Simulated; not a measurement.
S+, 15 electrons, occupied as [Ne] 3s2 3p3 (the NIST ground configuration). All-electron calculation, non-relativistic Kohn-Sham, r2SCAN, spin-unpolarised, spherical densities, point nucleus; meta-GGA in the generalised Kohn-Sham scheme. Program: a radial shooting solver on a logarithmic mesh with Libxc functionals.

Local quantities along the radius. ELF = 1/(1 + alpha^2) is the electron localisation function; alpha = (tau - tau_W)/tau_unif compares the Pauli kinetic energy density with that of the uniform gas; r v_xc is r times the local exchange-correlation potential (hartree bohr, multiplicative part alone); -r V(r) is the screened charge that the Kohn-Sham potential presents (atomic units).

| r (bohr) | ELF | alpha | r v_xc | -r V(r) |
|---|---|---|---|---|
| 0.004483 | 1.000 | 0.01034 | -0.1003 | 15.84 |
| 0.005745 | 1.000 | 0.01091 | -0.1187 | 15.78 |
| 0.007303 | 1.000 | 0.01167 | -0.1406 | 15.71 |
| 0.009284 | 1.000 | 0.01271 | -0.1675 | 15.63 |
| 0.0119 | 1.000 | 0.01424 | -0.2012 | 15.51 |
| 0.01512 | 1.000 | 0.01638 | -0.2402 | 15.37 |
| 0.01923 | 1.000 | 0.01960 | -0.2859 | 15.19 |
| 0.02444 | 0.999 | 0.02463 | -0.3381 | 14.96 |
| 0.03132 | 0.999 | 0.03334 | -0.3982 | 14.66 |
| 0.03982 | 0.998 | 0.04849 | -0.4603 | 14.32 |
| 0.05062 | 0.994 | 0.07793 | -0.5241 | 13.90 |
| 0.06486 | 0.980 | 0.1442 | -0.5919 | 13.39 |
| 0.08245 | 0.919 | 0.2979 | -0.6601 | 12.82 |
| 0.1048 | 0.689 | 0.6725 | -0.6275 | 12.07 |
| 0.1333 | 0.336 | 1.407 | -0.4865 | 11.12 |
| 0.1708 | 0.224 | 1.860 | -0.6046 | 10.30 |
| 0.2171 | 0.388 | 1.257 | -0.7068 | 9.378 |
| 0.276 | 0.687 | 0.6748 | -0.9164 | 8.479 |
| 0.3536 | 0.839 | 0.4385 | -0.9794 | 7.392 |
| 0.4496 | 0.863 | 0.3990 | -1.025 | 6.421 |
| 0.5715 | 0.761 | 0.5602 | -0.9808 | 5.518 |
| 0.7265 | 0.300 | 1.527 | -0.5187 | 4.332 |
| 0.931 | 0.083 | 3.329 | -0.6210 | 3.743 |
| 1.184 | 0.403 | 1.217 | -0.8279 | 3.290 |
| 1.505 | 0.817 | 0.4729 | -0.9317 | 2.792 |
| 1.928 | 0.843 | 0.4316 | -0.9653 | 2.361 |
| 2.451 | 0.722 | 0.6205 | -0.8862 | 2.027 |
| 3.116 | 0.410 | 1.198 | -0.4662 | 1.502 |
| 3.961 | 0.090 | 3.179 | -0.1192 | 1.125 |
| 5.076 | 0.007 | 12.09 | -0.1576 | 1.158 |
| 6.453 | 0.000 | 64.76 | -0.06563 | 1.066 |

On this mesh the ELF has minima near r = 0.17, 0.93 bohr, which separate the shells, and maxima near 0.45 (0.86), 1.7 (0.85).

Self-consistent cycle (total energy in hartree, residual of the potential): 1: -397.177844, 2e+00; 2: -397.460400, 1e+00; 3: -397.599918, 2e-01; 4: -397.600886, 1e-02; 5: -397.600903, 3e-03; 6: -397.600903, 2e-04; 7: -397.600903, 6e-05; 8: -397.600904, 1e-05; 9: -397.600904, 5e-07.

The calculation behind this took 0.07 s on one thread (processor not recorded).
